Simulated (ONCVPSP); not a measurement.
**Building the ONCV potential for Lr (PBE, non-relativistic).**

ONCVPSP 4.0.1 was run on this input:

```
# ATOM AND REFERENCE CONFIGURATION
# atsym  z   nc   nv     iexc    psfile
  Lr 103.00   13    5        4      upf
#
#   n    l    f
    1    0    2.00
    2    0    2.00
    2    1    6.00
    3    0    2.00
    3    1    6.00
    3    2   10.00
    4    0    2.00
    4    1    6.00
    4    2   10.00
    4    3   14.00
    5    0    2.00
    5    1    6.00
    5    2   10.00
    5    3   14.00
    6    0    2.00
    6    1    6.00
    7    0    2.00
    7    1    1.00
#
# PSEUDOPOTENTIAL AND OPTIMIZATION
# lmax
    3
#
#   l,   rc,      ep,       ncon, nbas, qcut
    0    2.00    0.00    4    7    4.50
    1    3.15    0.00    4    7    4.50
    2    3.10    0.33    4    8    3.30
    3    1.15    0.00    3    8   14.10
#
# LOCAL POTENTIAL
# lloc, lpopt,  rc(5),   dvloc0
    3    5    1.15    0.00
#
# VANDERBILT-KLEINMAN-BYLANDER PROJECTORs
# l, nproj, debl
    0    2    2.60
    1    2    2.30
    2    2    3.90
    3    0    1.90
#
# MODEL CORE CHARGE
# icmod, fcfact, rcfact
    0    0.00    0.00
#
# LOG DERIVATIVE ANALYSIS
# epsh1, epsh2, depsh
   -3.00    5.00    0.02
#
# OUTPUT GRID
# rlmax, drl
    6.00    0.01
#
# TEST CONFIGURATIONS
# ncnf
    4
# nvcnf
#   n    l    f
    5
    5    3   14.00
    6    0    2.00
    6    1    6.00
    7    0    2.00
    7    1    0.00
#
    5
    5    3   14.00
    6    0    2.00
    6    1    6.00
    7    0    1.00
    7    1    0.00
#
    5
    5    3   14.00
    6    0    2.00
    6    1    6.00
    7    0    0.00
    7    1    0.00
#
    5
    5    3   14.00
    6    0    1.00
    6    1    6.00
    7    0    2.00
    7    1    1.00
#
```

Command:

```bash
oncvpspnr.x < Lr.dat > Lr.out
```

Output (shortened: citation, most of the input echo, consistency checks and plot data are left out):

```
ONCVPSP  (Optimized Norm-Conservinng Vanderbilt PSeudopotential)
scalar-relativistic version 4.0.1

#   n    l    f        energy (Ha)
    1    0    2.00    -4.6676027E+03
    2    0    2.00    -8.2814745E+02
    2    1    6.00    -8.0431963E+02
    3    0    2.00    -2.1636509E+02
    3    1    6.00    -2.0440735E+02
    3    2   10.00    -1.8205972E+02
    4    0    2.00    -5.7693656E+01
    4    1    6.00    -5.1947410E+01
    4    2   10.00    -4.1172399E+01
    4    3   14.00    -2.6062345E+01
    5    0    2.00    -1.2743108E+01
    5    1    6.00    -1.0357162E+01
    5    2   10.00    -6.0935910E+00
    5    3   14.00    -9.6303530E-01
    6    0    2.00    -1.7690643E+00
    6    1    6.00    -1.1087851E+00
    7    0    2.00    -1.8471263E-01
    7    1    1.00    -8.4606201E-02

Reference configufation results
  iterations    28
  all-electron total energy (Ha)   -3.35629119D+04

Begin loop to  construct optimized pseudo wave functions
and semi-local pseudopoentials for all angular momenta

Calculating optimized projector #   1

 for l=   0

    Fraction of norm inside rc  0.888970
    Optimizing pswf for qcut=   4.50 a_B^-1,  ecut=  10.14 Ha
    Residual kinetic energy error=  1.34D-03 Ha

    Energy error per electron        Cutoff
         Ha          eV             Ha
         0.01000     0.27211        7.71
         0.00100     0.02721       11.73
         0.00010     0.00272       29.15
         0.00001     0.00027       39.33

Calculating optimized projector #   2

 for l=   0

    Fraction of norm inside rc  0.047262
    Optimizing pswf for qcut=   4.50 a_B^-1,  ecut=  10.14 Ha
    Residual kinetic energy error=  5.18D-04 Ha

    Energy error per electron        Cutoff
         Ha          eV             Ha
         0.01000     0.27211        6.15
         0.00100     0.02721        9.33
         0.00010     0.00272       17.55
         0.00001     0.00027       33.94

Calculating optimized projector #   1

 for l=   1

    Fraction of norm inside rc  0.987780
    Optimizing pswf for qcut=   4.50 a_B^-1,  ecut=  10.12 Ha
    Residual kinetic energy error=  1.76D-07 Ha

    Energy error per electron        Cutoff
         Ha          eV             Ha
         0.01000     0.27211        4.91
         0.00100     0.02721        6.44
         0.00010     0.00272        7.68
         0.00001     0.00027        8.62

Calculating optimized projector #   2

 for l=   1

    Fraction of norm inside rc  0.110915
    Optimizing pswf for qcut=   4.50 a_B^-1,  ecut=  10.12 Ha
    Residual kinetic energy error=  1.56D-07 Ha

    Energy error per electron        Cutoff
         Ha          eV             Ha
         0.01000     0.27211        3.47
         0.00100     0.02721        5.20
         0.00010     0.00272        6.64
         0.00001     0.00027        7.85

WARNING wellstate: localized bound state found for n= 6 l= 2
WARNING this state with energy -0.20436179
WARNING will be used for the first projector

   Wellstate for l =  2  n = 10
     eigenvalue =   3.6956
     asymptotic potential =   4.1956
     half-point radius =  5.2320

Calculating optimized projector #   1

 for l=   2

    Fraction of norm inside rc  0.765538
    Optimizing pswf for qcut=   3.30 a_B^-1,  ecut=   5.45 Ha
    Residual kinetic energy error=  1.97D-03 Ha

    Energy error per electron        Cutoff
         Ha          eV             Ha
         0.01000     0.27211        4.49
         0.00100     0.02721        6.58
         0.00010     0.00272       22.07
         0.00001     0.00027       26.61

Calculating optimized projector #   2

 for l=   2

    Fraction of norm inside rc  0.160369
    Optimizing pswf for qcut=   3.30 a_B^-1,  ecut=   5.45 Ha
    Residual kinetic energy error=  3.14D-01 Ha

    Energy error per electron        Cutoff
         Ha          eV             Ha
         0.01000     0.27211       10.13
         0.00100     0.02721       28.74
         0.00010     0.00272       33.63
         0.00001     0.00027       43.30

Calculating optimized projector #   1

 for l=   3

    Fraction of norm inside rc  0.770286
    Optimizing pswf for qcut=  14.11 a_B^-1,  ecut=  99.56 Ha
    Residual kinetic energy error=  4.66D-06 Ha

    Energy error per electron        Cutoff
         Ha          eV             Ha
         0.01000     0.27211       69.42
         0.00100     0.02721       80.36
         0.00010     0.00272       89.22
         0.00001     0.00027       96.59

Construct Vanderbilt / Kleinmman-Bylander projectors

B matrix Hermiticity error, ll=   0
   1   2    1.5909E-08

  Orthonormal projector coefficients  2.1634E+01  1.5762E+00

B matrix Hermiticity error, ll=   1
   1   2    7.2958E-10

  Orthonormal projector coefficients  1.4886E+01  6.1199E-01

B matrix Hermiticity error, ll=   2
   1   2    6.7136E-08

  Orthonormal projector coefficients  7.9334E+00 -2.2405E+00

Pseudoatom total energy -228.068322

Diagnostic tests using Vanderbilt-Kleinman-Bylander pseudopotentials
  1 or more projectors used as specified by nproj input data

   l    rcore       rmatch      e in        delta e   norm test  slope test

   0   2.0089406   2.0699364  -1.7690643   0.0000004   1.0000002   1.0000005
   0   2.0089406   2.0699364  -0.1847126  -0.0000000   0.9999999   1.0000000

   1   3.1652909   3.2613960  -1.1087851   0.0000000   1.0000001   1.0000001
   1   3.1652909   3.2613960  -0.0846062   0.0000000   1.0000000   1.0000000

   2   3.1089926   3.2033884  -0.2043618  -0.0000004   0.9999998   0.9999981
   2   3.1089926   3.2033884   3.6956382   0.0000005   0.9999995   0.9999995

   3   1.1517412   1.1867105  -0.9630353  -0.0000217   0.9999921   0.9999804

 Testing for bound ghosts
   n   l    E NL Schr. Eq   E Basis Diag.   E Cutoff

       0                      -16.103174     47.02  WARNING - GHOST(-)
   1   0       -1.769064       -1.768801     47.02
   2   0       -0.184713       -0.136169     47.02

       1                       -5.906401     22.53  WARNING - GHOST(-)
   2   1       -1.108785       -1.107612     22.53
   3   1       -0.084606       -0.077266     22.53

       2                       -3.098176     35.68  WARNING - GHOST(-)
       2                       -0.204166     35.68  WARNING - GHOST(-)

 Testing for highly-localized positive-energy ghosts
       l    <radius>/rc     E Basis Diag.   E Cutoff

       0        0.806904        4.376432     47.02  WARNING - GHOST(+)

Test configuration 0

   n   l     f        eae           eps        diff
   1   0  2.0000-4667.60270260
   2   0  2.0000 -828.14744951
   2   1  6.0000 -804.31962540
   3   0  2.0000 -216.36508782
   3   1  6.0000 -204.40735499
   3   2 10.0000 -182.05971865
   4   0  2.0000  -57.69365619
   4   1  6.0000  -51.94741010
   4   2 10.0000  -41.17239873
   4   3 14.0000  -26.06234517
   5   0  2.0000  -12.74310781
   5   1  6.0000  -10.35716194
   5   2 10.0000   -6.09359103
   5   3 14.0000   -0.96303530   -0.96305705   -2.17D-05
   6   0  2.0000   -1.76906433   -1.76906390    4.27D-07
   6   1  6.0000   -1.10878507   -1.10878507    0.00D+00
   7   0  2.0000   -0.18471263   -0.18471264   -4.57D-09
   7   1  1.0000   -0.08460620   -0.08460620    2.41D-09

    Total energies and differences
      AE_ref= -3.35629119D+04  AE_tst= -3.35629119D+04  dif=  0.00D+00
      PS_ref= -2.28068322D+02  PS_tst= -2.28068322D+02  dif=  1.18D-11
      PSP excitation error= -1.18D-11

Test configuration 1

   n   l     f        eae           eps        diff
   1   0  2.0000-4667.80020102
   2   0  2.0000 -828.34465431
   2   1  6.0000 -804.51688942
   3   0  2.0000 -216.56208913
   3   1  6.0000 -204.60436773
   3   2 10.0000 -182.25674522
   4   0  2.0000  -57.89059878
   4   1  6.0000  -52.14435466
   4   2 10.0000  -41.36934401
   4   3 14.0000  -26.25928187
   5   0  2.0000  -12.93995062
   5   1  6.0000  -10.55400457
   5   2 10.0000   -6.29042234
   5   3 14.0000   -1.15967762   -1.15993625   -2.59D-04
   6   0  2.0000   -1.96500541   -1.96515377   -1.48D-04
   6   1  6.0000   -1.30446298   -1.30462935   -1.66D-04
   7   0  2.0000   -0.35421570   -0.35422233   -6.64D-06

    Total energies and differences
      AE_ref= -3.35629119D+04  AE_tst= -3.35627527D+04  dif=  1.59D-01
      PS_ref= -2.28068322D+02  PS_tst= -2.27909118D+02  dif=  1.59D-01
      PSP excitation error= -2.76D-06

Test configuration 2

   n   l     f        eae           eps        diff
   1   0  2.0000-4668.07366706
   2   0  2.0000 -828.61747151
   2   1  6.0000 -804.78979263
   3   0  2.0000 -216.83452009
   3   1  6.0000 -204.87681430
   3   2 10.0000 -182.52922196
   4   0  2.0000  -58.16296665
   4   1  6.0000  -52.41672589
   4   2 10.0000  -41.64171933
   4   3 14.0000  -26.53163462
   5   0  2.0000  -13.21200917
   5   1  6.0000  -10.82604953
   5   2 10.0000   -6.56240531
   5   3 14.0000   -1.43106176   -1.43143957   -3.78D-04
   6   0  2.0000   -2.23424499   -2.23442155   -1.77D-04
   6   1  6.0000   -1.57180165   -1.57199210   -1.90D-04
   7   0  1.0000   -0.56080229   -0.56080786   -5.57D-06

    Total energies and differences
      AE_ref= -3.35629119D+04  AE_tst= -3.35622964D+04  dif=  6.16D-01
      PS_ref= -2.28068322D+02  PS_tst= -2.27452760D+02  dif=  6.16D-01
      PSP excitation error= -1.02D-05

Test configuration 3

   n   l     f        eae           eps        diff
   1   0  2.0000-4668.37796417
   2   0  2.0000 -828.92078014
   2   1  6.0000 -805.09323204
   3   0  2.0000 -217.13724081
   3   1  6.0000 -205.17955809
   3   2 10.0000 -182.83201107
   4   0  2.0000  -58.46561069
   4   1  6.0000  -52.71937486
   4   2 10.0000  -41.94437392
   4   3 14.0000  -26.83425162
   5   0  2.0000  -13.51423373
   5   1  6.0000  -11.12825948
   5   2 10.0000   -6.86454006
   5   3 14.0000   -1.73230447   -1.73285306   -5.49D-04
   6   0  2.0000   -2.53198481   -2.53216905   -1.84D-04
   6   1  6.0000   -1.86632100   -1.86650068   -1.80D-04

    Total energies and differences
      AE_ref= -3.35629119D+04  AE_tst= -3.35616256D+04  dif=  1.29D+00
      PS_ref= -2.28068322D+02  PS_tst= -2.26781973D+02  dif=  1.29D+00
      PSP excitation error= -5.15D-06

Test configuration 4

   n   l     f        eae           eps        diff
   1   0  2.0000-4668.08096983
   2   0  2.0000 -828.61863372
   2   1  6.0000 -804.79178605
   3   0  2.0000 -216.83233159
   3   1  6.0000 -204.87471299
   3   2 10.0000 -182.52727740
   4   0  2.0000  -58.16180481
   4   1  6.0000  -52.41557794
   4   2 10.0000  -41.64054412
   4   3 14.0000  -26.52999764
   5   0  2.0000  -13.21113084
   5   1  6.0000  -10.82531117
   5   2 10.0000   -6.56156681
   5   3 14.0000   -1.42267647   -1.42379150   -1.12D-03
   6   0  1.0000   -2.19179279   -2.19226101   -4.68D-04
   6   1  6.0000   -1.51303234   -1.51510965   -2.08D-03
   7   0  2.0000   -0.42323129   -0.42318794    4.33D-05
   7   1  1.0000   -0.28707256   -0.28731657   -2.44D-04

    Total energies and differences
      AE_ref= -3.35629119D+04  AE_tst= -3.35609356D+04  dif=  1.98D+00
      PS_ref= -2.28068322D+02  PS_tst= -2.26091854D+02  dif=  1.98D+00
      PSP excitation error= -1.98D-04
```

oncvpspnr.x prints “scalar-relativistic version” in its banner although the run is non-relativistic.

Note: ghosts flagged at negative energy: s at -438.2 eV, p at -160.7 eV, d at -84.3 eV (a further GHOST(-) flag falls on a real empty level of the atom); GHOST(+) flagged for s at 119.1 eV. A true bound ghost makes a file unfit for plane-wave use.

The run took about 5.5 s on one core of a shared server CPU.
